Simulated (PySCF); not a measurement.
Highest harmonic wavenumber (cm⁻¹) of eight compounds of closed-shell metals: PBE-D3(BJ) beside B3LYP-D3(BJ), computed with PySCF for isolated molecules in the bases named; differences from unrounded values. The eight are the first of their class met in an unordered collection, after screening for sound electronic states; none was chosen by its value. Each level has its own optimised geometry.

```
molecule                                                                                                                                          basis  B3LYP-D3(BJ)  PBE-D3(BJ)  difference
---------------------------------------------------------------------------------------------------------------------------------------------  --------  ------------  ----------  ----------
C4H9AlO, SMILES C=C[CH2][AlH][O]C                                                                                                              def2-SVP          3233        3180         -52
Al(Cl)(Me)(Et) (C3H8AlCl), SMILES C[CH2][Al]([CH3])[Cl]                                                                                        def2-SVP          3114        3072         -42
Al(F)(Cl)2(OH2) (AlCl2FH2O), SMILES O.[Al]([F])([Cl])[Cl] (of its parts, which are bonded in the computed structure), neutral, multiplicity 1  def2-SVP          3814        3694        -120
Al(F)2(Et) (C2H5AlF2), SMILES [F][Al]([F])[CH2]C                                                                                               def2-SVP          3108        3059         -49
Al(F)2(Me)(SH2) (CH5AlF2S), SMILES S.[CH3][Al]([F])[F] (of its parts, which are bonded in the computed structure), neutral, multiplicity 1     def2-SVP          3112        3072         -40
Ga(Cl)3(OH2) (Cl3GaH2O), SMILES O.[Cl][Ga]([Cl])[Cl] (of its parts, which are bonded in the computed structure), neutral, multiplicity 1       def2-SVP          3807        3674        -133
Al(F)(OH)(SMe) (CH4AlFOS), SMILES C[S][Al]([OH])[F]                                                                                            def2-SVP          3929        3819        -111
C2H5AlBrF, SMILES C[CH2][Al]([F])[Br]                                                                                                          def2-SVP          3109        3060         -49
```

PBE-D3(BJ) lies below B3LYP-D3(BJ) in 8 and above it in 0 of the eight; the mean signed difference is -74 and the largest -133 cm⁻¹.
